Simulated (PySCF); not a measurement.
A species of formula C9H8F2O has this rotational fingerprint, computed with PBE0/pcSseg-1 in PySCF (dipole) on a GFN2-xTB geometry, gas phase:

- Rotational constants: A = 1348, B = 865.6, C = 585.6 MHz
- Dipole components: |μa| = 0.92 D, |μb| = 3.26 D, |μc| = 0.08 D
- Inertial defect: -95.63 u·Å²
- κ: -0.27

Question: Which candidate fits, each taken in the one conformer that was computed?
A. `[F:1][CH:2]([F:3])[C@H:4]1[O:5][CH2:6][c:7]2[cH:8][cH:9][cH:10][cH:11][c:12]21` with F1–C2–C4–O5 -76°, C2–C4–O5–C6 106°, C4–O5–C6–C7 14°, O5–C6–C7–C8 173°, C2–C4–C12–C11 68°
B. `[CH2:1]=[CH:2][c:3]1[cH:4][cH:5][cH:6][cH:7][c:8]1[O:9][CH:10]([F:11])[F:12]` with C1–C2–C3–C4 -23°, C7–C8–O9–C10 101°, C8–O9–C10–F11 -88°
C. `[F:1][CH:2]([F:3])[c:4]1[cH:5][cH:6][cH:7][c:8]2[c:9]1[CH2:10][O:11][CH2:12]2` with F1–C2–C4–C5 123°

Answer: C. It is FC(F)c1cccc2c1COC2, an asymmetric top. The candidates at the same level (rigid rotor, commonest isotopes):

| SMILES | A (MHz) | B (MHz) | C (MHz) | μa (D) | μb (D) | μc (D) | Δ (u·Å²) | point group | rotor |
| --- | --- | --- | --- | --- | --- | --- | --- | --- | --- |
| C=Cc1ccccc1OC(F)F | 1322 | 749.6 | 511.1 | 3.06 | 0.63 | 1.06 | -67.72 | C1 | asymmetric top |
| FC(F)c1cccc2c1COC2 | 1348 | 865.6 | 585.6 | 0.92 | 3.26 | 0.08 | -95.63 | near Cs | asymmetric top |
| FC(F)[C@H]1OCc2ccccc21 | 1539 | 831.3 | 639.5 | 1.45 | 0.62 | 0.43 | -146.05 | C1 | asymmetric top |

`FC(F)[C@H]1OCc2ccccc21` has A 14 % too high; `C=Cc1ccccc1OC(F)F` has B 13 % too low. No structure here is proved a minimum.

Timing: 3 timed runs behind this (PBE0/pcSseg-1 NMR shielding; inputs of 20 atoms) took 47 to 52 s of wall time each, on one thread of Arm Neoverse V1 or Intel Xeon 6975P-C (where recorded). Some hosts were shared with other jobs, which can slow a run.
